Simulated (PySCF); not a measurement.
## Shieldings and the share of exact exchange

Molecule: `CC[AsH2+][GaH3-]`, C₂H₁₀AsGa.

Cartesian coordinates in Å; atom numbers follow the order of the lines, from 1:
```xyz
14

C    -2.290   -0.297    0.381
C    -0.956    0.427    0.392
As    0.540   -0.564   -0.381
Ga    2.858    0.597   -0.360
H    -2.610   -0.543   -0.644
H    -2.247   -1.237    0.952
H    -3.075    0.330    0.832
H    -0.637    0.684    1.414
H    -0.998    1.375   -0.166
H    -0.066   -0.984   -1.704
H     0.374   -1.894    0.326
H     2.947    0.782    1.208
H     2.435    1.847   -1.230
H     3.717   -0.539   -1.038
```

GIAO shieldings (ppm, equivalent atoms averaged) in PySCF 2.14.0 with density-fitted response routines on the PBE0-D3(BJ)/def2-SVP geometry, basis pcSseg-1, gas phase, non-relativistic:

| functional | exact exchange (%) | σ(C2) | σ(As3) | σ(Ga4) |
| --- | --- | --- | --- | --- |
| BLYP | 0 | 154.3 | 1398.7 | 1526.4 |
| BP86 | 0 | 160.4 | 1440.9 | 1533.3 |
| PBE | 0 | 160.8 | 1447.3 | 1541.1 |
| B3LYP | 20 | 161.0 | 1457.2 | 1577.1 |
| mPW1PW91 | 25 | 167.4 | 1507.2 | 1596.8 |
| BHandHLYP | 50 | 169.2 | 1536.6 | 1651.6 |
| HF | 100 | 180.9 | 1655.6 | 1770.2 |

Question: Fit each shielding as a line in the percentage of exact exchange.

Answer: σ(C2) = 158.6 + 0.22 x (rms 2.4 ppm); σ(As3) = 1429.0 + 2.26 x (rms 17.7 ppm); σ(Ga4) = 1533.5 + 2.37 x (rms 4.5 ppm). The functionals also differ in their semilocal parts, which the line can't hold; Hartree–Fock has no correlation at all.

Question: What does the line predict for PBE0 (25 %), and what does the run give?

Answer: σ(C2): 164.1 predicted, 168.4 computed; σ(As3): 1485.5 predicted, 1516.3 computed; σ(Ga4): 1592.8 predicted, 1603.9 computed ppm.

Cost: 8 timed runs behind this (inputs of 14 atoms) needed 22 to 45 s of wall time each (median 30 s), on one thread of Arm Neoverse N1 or Arm Neoverse V1. Of these: HF/pcSseg-1 NMR shielding, 22 s; BHandHLYP/pcSseg-1 NMR shielding, 24 s; mPW1PW91/pcSseg-1 NMR shielding, 25 s; B3LYP/pcSseg-1 NMR shielding, 36 s; BLYP/pcSseg-1 NMR shielding, 44 s; BP86/pcSseg-1 NMR shielding, 45 s. This isn't a like-for-like benchmark. The hosts were shared, so the times are rough.
